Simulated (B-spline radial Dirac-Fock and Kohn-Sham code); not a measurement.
Es⁷²⁺: scattering cross sections and density moments

System: the Es⁷²⁺ ion, configuration [Ar] 3d9.

Input of the calculation (task.json; shells as n, l, electrons):

```json
{"items": [{
  "Z": 99,
  "q": 72,
  "cfg": [[1, 0, 2], [2, 0, 2], [2, 1, 6], [3, 0, 2], [3, 1, 6], [3, 2, 9]],
  "A": 252,
  "rrms": 5.8505,
  "do": ["scatter"],
  "s": [0.0, 0.05, 0.1, 0.15, 0.2, 0.25, 0.3, 0.35, 0.4, 0.45, 0.5, 0.6, 0.7, 0.8, 0.9, 1.0, 1.1, 1.2, 1.4, 1.6, 1.8, 2.0, 2.5, 3.0, 3.5, 4.0, 5.0, 6.0],
  "pz": [0, 0.1, 0.2, 0.3, 0.4, 0.5, 0.6, 0.8, 1.0, 1.2, 1.4, 1.6, 1.8, 2.0, 2.5, 3.0, 4.0, 5.0, 7.0, 10.0, 15.0, 20.0, 30.0, 40.0, 60.0, 100.0],
  "hv_scatter": [1000, 10000, 20000, 30000, 50000, 100000, 500000, 1000000]
}]}
```

Launch: `python xray_run.py task.json out`

Method: configuration-average Dirac-Fock orbitals. Computed with a B-spline atomic structure program.

```
Sum of ⟨r⟩                          : 2.548 bohr
Sum of ⟨r²⟩                         : 0.3368 bohr²
Sum of ⟨1/r⟩                        : 709.02 per bohr
Langevin diamagnetic susceptibility : -0.267 × 10⁻⁶ cm³/mol
Lamb shielding (α²/3)Σ⟨1/r⟩         : 12590 ppm
```

Coherent scattering is the Thomson cross section weighted by f₀², without anomalous dispersion; incoherent scattering is Klein-Nishina weighted by S. The Lamb formula is the non-relativistic shielding expression. Electron correlation is left out. A dash stands where the photon energy is too low for the impulse approximation behind that column.

```tsv
hν (keV)	coherent (b)	incoherent (b)	incoherent per electron (b)
1	484.7	–	–
10	457.3	–	–
20	388.6	–	–
30	308.0	–	–
50	183.9	–	–
100	71.96	7.408	0.274
500	4.838	7.081	0.262
1000	1.325	5.470	0.203
```

Incoherent scattering overtakes coherent scattering between 100 and 500 keV.
